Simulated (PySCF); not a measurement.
Intended: CH3AlF2 (SMILES [CH3][Al]([F])[F]), singlet, geometry from GFN2-xTB (such geometries of metal compounds can be far from the true shape), MP2/6-31G run with PySCF.

PySCF was given this input:
```python
from pyscf import gto, scf, mp

mol = gto.Mole()
mol.atom = '''
Al
C  1 1.972663
H  2 1.090027 1 111.232230
H  2 1.089170 2 108.368095 1 121.852595
H  2 1.089955 4 108.458217 3 -115.548184
F  1 1.649938 2 123.259096 4 -1.291936
F  1 1.649752 6 113.397371 2 179.989113
'''
mol.basis = '6-31g'
mol.verbose = 4
mol.build()

mf = scf.RHF(mol)
mf.kernel()

pt = mp.MP2(mf)
pt.kernel()
print('E(MP2) = %.10f' % pt.e_tot)
mf.analyze()
```

What the program printed (banner, timings and long lists left out):

```
number of NR cGTOs = 46
basis = 6-31g
ecp = {}

******** <class 'pyscf.scf.hf.RHF'> ********
method = RHF
initial guess = minao
damping factor = 0
level_shift factor = 0
DIIS = <class 'pyscf.scf.diis.CDIIS'>
diis_start_cycle = 1
diis_space = 8
diis_damp = 0
SCF conv_tol = 1e-09
SCF conv_tol_grad = None
SCF max_cycles = 50
direct_scf = True
direct_scf_tol = 1e-13
Set gradient conv threshold to 3.16228e-05
Initial guess from minao.
site-packages/pyscf/lib/linalg_helper.py:1407: UserWarning: site-packages/pyscf/scf/addons.py:379: matrix a is not strictly positive definite
  warnings.warn('%s:%s: matrix a is not strictly positive definite' %
Traceback (most recent call last):
  File "site-packages/pyscf/lib/linalg_helper.py", line 1401, in cho_solve
  File "site-packages/scipy/linalg/_basic.py", line 300, in solve
  File "site-packages/scipy/linalg/_basic.py", line 84, in _format_emit_errors_warnings
numpy.linalg.LinAlgError: A singular matrix detected: slice(s) [0] are singular.

During handling of the above exception, another exception occurred:

Traceback (most recent call last):
  File "input.py", line 18, in <module>
  File "<string>", line 2, in kernel
  File "site-packages/pyscf/scf/hf.py", line 2099, in scf
  File "site-packages/pyscf/scf/hf.py", line 127, in kernel
  File "site-packages/pyscf/scf/hf.py", line 2491, in get_init_guess
  File "site-packages/pyscf/scf/hf.py", line 2047, in get_init_guess
  File "site-packages/pyscf/scf/hf.py", line 1948, in init_guess_by_minao
  File "site-packages/pyscf/scf/hf.py", line 483, in init_guess_by_minao
  File "site-packages/pyscf/scf/addons.py", line 379, in project_mo_nr2nr
  File "site-packages/pyscf/lib/linalg_helper.py", line 1409, in cho_solve
  File "site-packages/scipy/linalg/_basic.py", line 300, in solve
  File "site-packages/scipy/linalg/_basic.py", line 84, in _format_emit_errors_warnings
numpy.linalg.LinAlgError: A singular matrix detected: slice(s) [0] are singular.
```

Q: Diagnose this run.

A: Row 4 names one atom for both the bond and the angle. The program stops before any SCF cycle: `numpy.linalg.LinAlgError: A singular matrix detected: slice(s) [0] are singular.`. Mend: name two different atoms.
```diff
 H  2 1.090027 1 111.232230
-H  2 1.089170 2 108.368095 1 121.852595
+H  2 1.089170 3 108.368095 1 121.852595
 H  2 1.089955 4 108.458217 3 -115.548184
```
The mended run converges to -480.85511 Eh.
